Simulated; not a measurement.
Species: Ca16+. Configuration: [He] 2s2. Method: scalar-relativistic Kohn-Sham, r2SCAN, spin-polarised, spherical densities, finite nucleus; meta-GGA in the generalised Kohn-Sham scheme; Fermi nuclear charge, rms radius 3.4776 fm; computed with a radial shooting solver on a logarithmic mesh with Libxc functionals.

Normalised radial functions P(r) = r R(r), r in bohr:

```
   r/bohr * 1s, o 2s (the largest magnitude, 3.25, reaches the edge; | marks zero, & curves that meet)
 0.003672                             | o  *
 0.004449                             | o   *
  0.00539                             | o    *
 0.006531                             |  o     *
 0.007978                             |  o      *
 0.009666                             |   o       *
  0.01171                             |    o        *
  0.01419                             |    o          *
   0.0172                             |     o           *
  0.02083                             |      o            *
  0.02525                             |      o               *
  0.03059                             |       o               *
  0.03706                             |       o                 *
  0.04491                             |       o                  *
  0.05485                             |      o                   *
  0.06646                             |     o                   *
  0.08053                             |   o                   *
  0.09758                             |o                   *
   0.1182                          o  |                *
   0.1433                      o      |           *
   0.1736                  o          |       *
   0.2103               o             |    *
   0.2548              o              |  *
   0.3088              o              |*
   0.3741                o            *
    0.457                   o         *
   0.5537                       o     *
   0.6709                          o  *
   0.8129                            o*
    0.985                             &
```

1s: eigenvalue -4815.4 eV, 0 radial nodes, <r> = 0.0762 bohr, 90 % of the charge inside 0.136 bohr. 2s: eigenvalue -1056.5 eV, 1 radial node at r = 0.102 bohr, <r> = 0.323 bohr, 90 % of the charge inside 0.493 bohr.

The calculation behind this took 0.08 s of wall time on one thread (processor not recorded).
